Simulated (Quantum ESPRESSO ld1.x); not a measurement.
All-electron atom: Fm65+ in [Ar] 3d10 4s2 4p5 (the NIST ground configuration). Method: Dirac Kohn-Sham, PBEsol, spin-unpolarised, spherical densities, point nucleus; open shells are shared between the two j in proportion to 2j + 1; computed with ld1.x of Quantum ESPRESSO 7.5.

Unscreened Slater integrals over Kohn-Sham orbitals (hartree). Large and small components are both included.

F0(4p3/2,4p3/2): 3.2421
F2(4p3/2,4p3/2): 1.6612
F0(4p3/2,4p1/2): 3.4012
G2(4p3/2,4p1/2): 1.5988
F0(4p3/2,4s1/2): 3.3683
G1(4p3/2,4s1/2): 2.1612
F0(4p3/2,3d5/2): 4.1026
F2(4p3/2,3d5/2): 1.2138
G1(4p3/2,3d5/2): 0.38438
G3(4p3/2,3d5/2): 0.39413
F0(4p3/2,3d3/2): 4.1406
F2(4p3/2,3d3/2): 1.1806
G1(4p3/2,3d3/2): 0.38290
G3(4p3/2,3d3/2): 0.38255
F0(4p1/2,4p1/2): 3.6033
F0(4p1/2,4s1/2): 3.5591
G1(4p1/2,4s1/2): 2.3269
F0(4p1/2,3d5/2): 4.4616
G3(4p1/2,3d5/2): 0.46777
F0(4p1/2,3d3/2): 4.5070
G1(4p1/2,3d3/2): 0.45804
F0(4s1/2,4s1/2): 3.5209
F0(4s1/2,3d5/2): 4.3653
G2(4s1/2,3d5/2): 0.44438
F0(4s1/2,3d3/2): 4.4057
G2(4s1/2,3d3/2): 0.43197
F0(3d5/2,3d5/2): 7.3161
F2(3d5/2,3d5/2): 3.7686
F4(3d5/2,3d5/2): 2.4345
F0(3d5/2,3d3/2): 7.4777
F2(3d5/2,3d3/2): 3.8151
G2(3d5/2,3d3/2): 3.6758
G4(3d5/2,3d3/2): 2.3725
F0(3d3/2,3d3/2): 7.6556
F2(3d3/2,3d3/2): 3.8803

Run time: the calculation behind this took 0.6 s (wall time) on one thread (processor not recorded).
